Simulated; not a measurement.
Ds, configuration [Rn] 5f14 6d9 7s1 (a chosen configuration; the ground configuration is not known). All-electron calculation, scalar-relativistic Kohn-Sham, BLYP, spin-polarised, spherical densities, finite nucleus; open shells are filled with parallel spins first (spin-orbit coupling, left out, can overturn this in heavy ions); Fermi nuclear charge, rms radius 6.05 fm (estimated from 0.836 A^(1/3) + 0.57 fm). Program: a radial shooting solver on a logarithmic mesh with Libxc functionals.

Local quantities along the radius. ELF = 1/(1 + alpha^2) is the electron localisation function; alpha = (tau - tau_W)/tau_unif compares the Pauli kinetic energy density with that of the uniform gas (summed over spins); -r V(r) is the screened charge that the Kohn-Sham potential of spin up presents (atomic units); s = |grad rho|/(2 (3 pi^2)^(1/3) rho^(4/3)) is the reduced gradient. tau is taken from the large components.

r (bohr),ELF,alpha,-r V(r),s
0.001178,1.000,0.02090,109.0,0.9027
0.001609,0.999,0.02840,108.6,0.8161
0.002198,0.998,0.04113,108.1,0.7607
0.003003,0.996,0.06464,107.4,0.7349
0.004102,0.987,0.1126,106.4,0.7376
0.005604,0.953,0.2212,105.2,0.7646
0.007718,0.805,0.4920,103.6,0.7923
0.01054,0.485,1.030,101.6,0.7343
0.0144,0.334,1.411,98.97,0.5000
0.01968,0.503,0.9937,95.72,0.2991
0.02688,0.729,0.6091,91.69,0.3207
0.03673,0.703,0.6496,86.72,0.4424
0.05058,0.400,1.225,80.58,0.4374
0.0691,0.447,1.113,73.60,0.2059
0.0944,0.694,0.6641,65.68,0.2809
0.129,0.470,1.061,56.92,0.4204
0.1762,0.422,1.170,47.70,0.1746
0.2407,0.705,0.6467,38.51,0.2999
0.3315,0.391,1.247,29.65,0.5195
0.4528,0.474,1.054,21.87,0.2019
0.6186,0.627,0.7707,15.00,0.3656
0.8452,0.448,1.109,9.594,0.4843
1.155,0.513,0.9751,5.824,0.5012
1.59,0.511,0.9777,3.300,0.6395
2.172,0.414,1.190,1.868,0.8326
2.968,0.298,1.535,1.092,1.255
4.054,0.113,2.799,0.6717,2.303
5.539,0.014,8.525,0.4250,5.235
7.567,0.000,48.04,0.2416,15.38

On this mesh the ELF has minima near r = 0.014, 0.059, 0.15, 0.39, 0.85 bohr, which separate the shells, and maxima near 0.032 (0.75), 0.094 (0.69), 0.24 (0.71), 0.53 (0.64), 1.4 (0.54).

Cost: the run behind this took 0.36 s of wall time on one thread of Arm Neoverse V2. The host was shared with other jobs, which can slow a run.
